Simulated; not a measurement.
Reactions of `BC(=C)S[SiH2]F`.

Isolated molecules relaxed with PBE0-D4/def2-TZVP; ΔE leaves out vibrations. CCSD(T)/CBS adds triple-zeta CCSD(T) − MP2 to the extrapolated MP2 energy (def2 sets, frozen cores). This one scheme is used for every species. DFT in def2-TZVPP. Elements past krypton have def2 core potentials. For Se, Sn outer-core shells are correlated without core-valence functions, which leaves a few kJ/mol of doubt a bond. Scalar relativity is left out up to krypton. Each species was taken in one conformer, which may not be the lowest.

```csv
reaction,CCSD(T)/CBS(def2) (kJ/mol)
`BC(=C)S[SiH2]F` + `C=N` → `C=N[SiH2]F` + `BC(=C)S`,?
`BC(=C)S[SiH2]F` + `CO[Si](O)(O)O` → `O[Si](O)(O)O[SiH2]F` + `BC(=C)SC`,-126
`BC(=C)S[SiH2]F` + `BOC` → `BO[SiH2]F` + `BC(=C)SC`,-85
`BC(=C)S[SiH2]F` + `C[SiH2]N` → `C[SiH2]N[SiH2]F` + `BC(=C)S`,-25
`BC(=C)S[SiH2]F` + `C[CH2][SnH2][F]` → `F[SiH2][CH2][SnH2][F]` + `BC(=C)SC`,41
`BC(=C)S[SiH2]F` + `CC(C)(O)F` → `CC(O)(F)[SiH2]F` + `BC(=C)SC`,?
`BC(=C)S[SiH2]F` + H₂Se → `F[SiH2][SeH]` + `BC(=C)S`,-7
`BC(=C)S[SiH2]F` + `BC(C)F` → `BC(F)[SiH2]F` + `BC(=C)SC`,79
`BC(=C)S[SiH2]F` + `CS[SiH2]O` → `O[SiH2]S[SiH2]F` + `BC(=C)SC`,?
`BC(=C)S[SiH2]F` + CH₃OH → `CO[SiH2]F` + `BC(=C)S`,-54
```

(1) Fill in the missing values. (Best estimate.)

Largest T1 diagnostic: 0.014, for `BOC`.

Answers

(1) The program gave: `BC(=C)S[SiH2]F` + `C=N` → `C=N[SiH2]F` + `BC(=C)S`: +8.9 kJ/mol; `BC(=C)S[SiH2]F` + `CC(C)(O)F` → `CC(O)(F)[SiH2]F` + `BC(=C)SC`: +119.9 kJ/mol; `BC(=C)S[SiH2]F` + `CS[SiH2]O` → `O[SiH2]S[SiH2]F` + `BC(=C)SC`: -15.1 kJ/mol.

Wall-clock times of runs on species here (3 to 13 atoms): PBE0-D4/def2-TZVPP single point (23 runs), 0.56 to 20 s each on 2 to 4 threads, plus one NVIDIA H100 GPU for one of the runs; PBE0-D4/def2-TZVP vibrational analysis (17 runs), 4.5 s to 3.2 min each on 2 to 4 threads. They ran on various AMD EPYC and Arm Neoverse processors (where recorded). Some hosts and some GPUs were shared, and the program was a development build.
